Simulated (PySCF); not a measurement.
# Two-component Hartree-Fock for Hs(64+) (hassium, charge +64)

Start: [Kr] 4d8; 4d3/2 filled at m_j = -3/2, -1/2, +1/2, +3/2; 4d5/2 filled at m_j = -1/2, +1/2, +3/2, +5/2. Calculated with PySCF 2.14 in an even-tempered Gaussian basis (15 s from 12 bohr⁻², ratio 2.8; 14 p from 16 bohr⁻², ratio 2.8; 9 d from 16 bohr⁻², ratio 2.8; 3 f from 64 bohr⁻², ratio 3): generalised Hartree-Fock with the X2C-1e Hamiltonian and a Gaussian nucleus; one run each with spin-orbit coupling (SO) switched off, then screened by Boettger's factors.

```tsv
spinor shell	electrons	ε, spin-free (eV)	ε, screened SO (eV)	weight of nominal j (screened SO)	rms radius, screened SO (bohr)
1s1/2	2	-178092.7	-177851.5	1.000	0.0116
2s1/2	2	-38793.4	-38713.5	1.000	0.0475
2p1/2	2	-30913.7	-37669.8	1.000	0.0390
2p3/2	4	-30913.7	-28861.8	1.000	0.0509
3s1/2	2	-13051.2	-13023.3	1.000	0.122
3p1/2	2	-10893.4	-12545.9	1.000	0.114
3d3/2	4	-9441.5	-9670.7	1.000	0.117
3d5/2	6	-9441.5	-9271.7	1.000	0.123
4s1/2	2	-5915.6	-5905.4	1.000	0.253
4p1/2	2	-5140.2	-5694.1	1.000	0.248
4p3/2	4	-5140.2	-4959.1	1.000	0.286
4d3/2	4	-4577.9	-4653.2	0.999	0.269
4d5/2	4	-4577.9	-4520.1	1.000	0.279
```

(1) Where does 3p3/2 lie, and what is the 3p spin-orbit splitting (screened SO)?

```json
{"quantity": "E (hartree)", "spin-free": "-39170.39298", "screened SO": "-39450.47628"}
{"quantity": "M_J", "spin-free": "4", "screened SO": "4"}
{"quantity": "⟨J²⟩", "spin-free": "20.000", "screened SO": "20.000"}
{"quantity": "⟨L²⟩", "spin-free": "12.000", "screened SO": "13.897"}
{"quantity": "⟨S²⟩", "spin-free": "2.000", "screened SO": "2.169"}
```

Each row is a mean over spinors that exchange with the open shell spreads, by up to 31.995 eV (4p3/2).

Breit and QED terms are absent; they matter most for the inner s and p1/2 levels.

Densities and radii are taken from the X2C orbitals without a picture-change correction, which distorts them close to the nucleus.

Without spin-orbit coupling the j labels of p, d and f shells carry no meaning; the spin-free column gives the mean over the occupied spinors of each nl shell.

Results:

(1) At -10363.5 eV, 2182.4 eV above 3p1/2.

Timing: of two timed runs behind this, the shorter took 9.1 s of wall time and the longer 18 s, on one thread of Arm Neoverse V1. The hosts were shared with other jobs, which can slow a run. Work shared with other runs, such as the integrals, isn't counted.
